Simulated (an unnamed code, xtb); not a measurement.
One start relaxed at several levels (xtb for GFN2-xTB, else the unnamed code in def2-TZVPD; correlated levels with the program's default frozen cores; the unnamed code runs restricted): H3S2Si (charge -1), drawn as [SiH3]S[S-].

```xyz
6

S     -1.1046     1.1669    -0.5536
Si    -0.0567    -0.4661     0.3655
S      0.6178     1.8206    -1.5430
H     -0.9878    -1.2308     1.2085
H      0.4940    -1.3470    -0.6753
H      1.0374     0.0562     1.1979
```
Charge -1, spin multiplicity 1.

MP2 started from a stationary point reached with PBE-D3(BJ)/def2-TZVPD. Bonds are judged by distance (1.2 times the sum of covalent radii, 1.32 for bridging hydrogen, 1.5 where pieces are held stiffly; atoms across a flat four-ring of two O, N, S or halogen bridges, and doubly bridged s-block atoms, are not joined).

```csv
level,first stationary point,lowering from it (kcal/mol),final structure,point group,S–S bonds (Å),S–Si bonds (Å),Si–H bonds (Å),lowest mode (cm⁻¹),"rough cost (core-s, shared machine)"
GFN2-xTB,minimum,0.0,"formed Si–S (bonds: 3 H–Si, 1 S–S, 2 S–Si)",Cs,2.085,2.141 to 2.363,1.462 to 1.508,204,-
PBE-D3(BJ),minimum,0.0,same bonds,Cs,2.108,2.106,1.503 to 1.524,93,80
MP2,minimum,0.0,same bonds,Cs,2.106,2.094,1.484 to 1.505,112,300 (from a pre-relaxed start)
```

GFN2-xTB: Another start of this set ends 19.9 kcal/mol lower at this level ([S-][SiH2]S; Cs).
PBE-D3(BJ): Another start of this set ends 30.6 kcal/mol lower at this level ([S-][SiH2]S; Cs).
MP2: Another start of this set ends 33.5 kcal/mol lower at this level ([S-][SiH2]S; Cs).
